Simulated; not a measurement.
Program: an electronic-structure code. Geometries: PBE0-D4/def2-TZVP. ΔE: electronic, gas phase. CCSD(T)/CBS is the MP2 limit (def2-TZVPP, def2-QZVPP) plus CCSD(T) − MP2 in def2-TZVPP, frozen cores. This one scheme is used for every species. Double bonds are as drawn, so ΔE can hold a change between cis and trans. Functionals use def2-TZVPP. B3LYP here is the variant with VWN-RPA as its local correlation; programs differ in this. def2 core potentials past Kr. For Se, Zr outer-core shells are correlated without core-valence functions, which leaves a few kJ/mol of doubt a bond. Scalar relativity is left out up to krypton. Each species was taken in one conformer, which may not be the lowest.

Reaction (formal exchange of groups at a Zr–O bond): `[OH][Zr]([OH])([F])[SeH]` + `C/N=C(/F)Cl` → `[OH][Zr]([F])([F])[SeH]` + `C/N=C(/O)Cl`

| level | ΔE (eV) |
| --- | --- |
| PBE0-D4 | -0.82 |
| ωB97M-V | -0.78 |
| B3LYP | -0.79 |
| HF/def2-QZVPP | -0.77 |

Task: What does CCSD(T)/CBS give? (Estimate.)

Result: The calculation gave: -0.78 eV. The listed levels differ from it by -0.04, 0.00, -0.01, 0.01 eV.

Largest T1 diagnostic among the species: 0.016.

CCSD(T)/CBS has its own doubt, a few kJ/mol and more with outer-core shells, so smaller differences from it don't rank the levels.

Wall-clock times of runs on species here (7 to 9 atoms): PBE0-D4/def2-TZVPP single point (4 runs), 2.8 to 7 s each; PBE0-D4/def2-TZVP vibrational analysis (2 runs), 2.7 to 3.1 min each. They ran on 2 to 4 threads of various AMD EPYC and Arm Neoverse processors. The hosts were shared, and the program was a development build.
